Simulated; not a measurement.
All-electron atom: Ru XVIII in [Ar] 3d9 (the NIST ground configuration). All-electron calculation, scalar-relativistic Kohn-Sham, PBE, spin-polarised, spherical densities, finite nucleus; open shells are filled with parallel spins first (spin-orbit coupling, left out, can overturn this in heavy ions); Fermi nuclear charge, rms radius 4.4809 fm. Program: a radial shooting solver on a logarithmic mesh with Libxc functionals.

Local quantities along the radius. ELF = 1/(1 + alpha^2) is the electron localisation function; alpha = (tau - tau_W)/tau_unif compares the Pauli kinetic energy density with that of the uniform gas (summed over spins); r v_xc is r times the local exchange-correlation potential of spin up (hartree bohr); -r V(r) is the screened charge that the Kohn-Sham potential of spin up presents (atomic units). tau is taken from the large components.

r (bohr)	ELF	alpha	r v_xc	-r V(r)
0.001999	1.000	0.02221	-0.1199	43.66
0.002501	0.999	0.02305	-0.1363	43.56
0.003129	0.999	0.02445	-0.1567	43.44
0.003914	0.999	0.02658	-0.1813	43.28
0.004897	0.999	0.02975	-0.2106	43.09
0.006127	0.999	0.03448	-0.2447	42.86
0.007604	0.998	0.04134	-0.2819	42.58
0.009513	0.997	0.05243	-0.3245	42.22
0.0119	0.995	0.07064	-0.3697	41.77
0.01489	0.990	0.1023	-0.4153	41.24
0.01863	0.975	0.1611	-0.4577	40.60
0.0233	0.929	0.2770	-0.4930	39.83
0.02916	0.793	0.5110	-0.5180	38.93
0.03648	0.534	0.9347	-0.5331	37.87
0.04563	0.334	1.411	-0.5444	36.64
0.05709	0.334	1.413	-0.5860	35.25
0.07142	0.516	0.9694	-0.6936	33.73
0.08936	0.712	0.6353	-0.8088	32.04
0.1118	0.769	0.5484	-0.8805	30.19
0.1399	0.646	0.7406	-0.8910	28.22
0.175	0.365	1.318	-0.8591	26.17
0.2189	0.306	1.507	-0.8902	24.15
0.2717	0.540	0.9231	-1.056	22.36
0.3399	0.751	0.5756	-1.182	20.67
0.4252	0.789	0.5175	-1.170	19.32
0.532	0.690	0.6700	-0.9972	18.39
0.6656	0.396	1.235	-0.7212	17.82
0.8327	0.084	3.310	-0.5744	17.59
1.042	0.005	13.51	-0.4072	17.41
1.303	0.000	90.02	-0.1809	17.18

On this mesh the ELF has minima near r = 0.051, 0.20 bohr, which separate the shells, and maxima near 0.11 (0.77), 0.43 (0.79).

Timing: the run behind this took 0.18 s on one thread (processor not recorded).
